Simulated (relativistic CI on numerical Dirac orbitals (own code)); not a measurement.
**Ra⁶⁹⁺: q coefficients and field-shift factors**

These numbers are calculated, not measured: Dirac-Coulomb-Breit CI, orbitals from a KLI potential per configuration, derivatives by finite differences, unscaled Slater integrals, QED left out (own radial code, finite nucleus).

Configurations in the expansion (outside the closed core [Ne]): 3s²3p⁶3d, 3s²3p⁵3d², 3s3p⁶3d², 3s²3p⁶4s, 3s²3p⁶4p, 3p⁶3d³, 3p⁵3d⁴. Double excitations out of closed p, d and f shells are left out; levels of such configurations are missing from the list, as are those of other unlisted configurations, and high levels can miss mixing partners.

With x = (α/α₀)² − 1 an excitation energy changes as ω = ω₀ + qx; K = 2q/ω₀ is the relative enhancement. Terms are leading LS components, so labels can repeat. The field-shift factor is F = δν/δ⟨r²⟩ for the transition from the lowest level.

Lowest level 3s²3p⁶3d ²D3/2.

| Level | ω₀ (cm⁻¹) | q (cm⁻¹) | F (GHz/fm²) |
| --- | --- | --- | --- |
| 3s²3p⁶3d ²D5/2 | 1396294 | 1.437e+06 | 77 |
| 3s²3p⁵3d² ⁴D°3/2 | 2583286 | 230700 | 71.3 |
| 3s²3p⁵3d² ⁴D°1/2 | 2622258 | 262900 | 73.1 |
| 3s²3p⁵3d² ⁴F°5/2 | 2655224 | 230000 | 72.2 |
| 3s²3p⁵3d² ²G°7/2 | 2670624 | 211500 | 71.5 |
| 3s²3p⁵3d² ²P°3/2 | 2921633 | 259800 | 75 |
| 3s²3p⁵3d² ⁴D°5/2 | 3915844 | 1.656e+06 | 148 |
| 3s²3p⁵3d² ⁴G°9/2 | 3954313 | 1.637e+06 | 148 |
| 3s²3p⁵3d² ⁴F°7/2 | 3993708 | 1.654e+06 | 149 |
| 3s²3p⁵3d² ⁴D°3/2 | 4038097 | 1.668e+06 | 148 |
| 3s²3p⁵3d² ⁴P°5/2 | 4054005 | 1.657e+06 | 149 |
| 3s²3p⁵3d² ²H°11/2 | 4063306 | 1.627e+06 | 149 |
| 3s²3p⁵3d² ²G°7/2 | 4080913 | 1.644e+06 | 149 |
| 3s²3p⁵3d² ²S°1/2 | 4154260 | 1.664e+06 | 149 |
| 3s²3p⁵3d² ²F°7/2 | 4196374 | 1.656e+06 | 151 |
| 3s²3p⁵3d² ⁴D°5/2 | 4214820 | 1.663e+06 | 151 |
| 3s²3p⁵3d² ²G°9/2 | 4244292 | 1.647e+06 | 151 |
| 3s²3p⁵3d² ⁴S°3/2 | 4253929 | 1.677e+06 | 152 |
| 3s²3p⁵3d² ²D°3/2 | 4442656 | 1.699e+06 | 134 |
| 3s²3p⁵3d² ²F°5/2 | 4507701 | 1.667e+06 | 150 |
| 3s²3p⁵3d² ²P°1/2 | 4566417 | 1.665e+06 | 143 |
| 3s²3p⁵3d² ⁴G°11/2 | 5343649 | 3.056e+06 | 225 |
| 3s²3p⁵3d² ²D°5/2 | 5430502 | 3.081e+06 | 226 |

At this charge energies of transitions that change n are usually good to better than 1 %, and those within a shell (Δn = 0) to a few per cent.

Q: Which transition from the lowest level has the largest |K|?

A: 3s²3p⁶3d ²D5/2 at 1396294 cm⁻¹, K = 2.06.
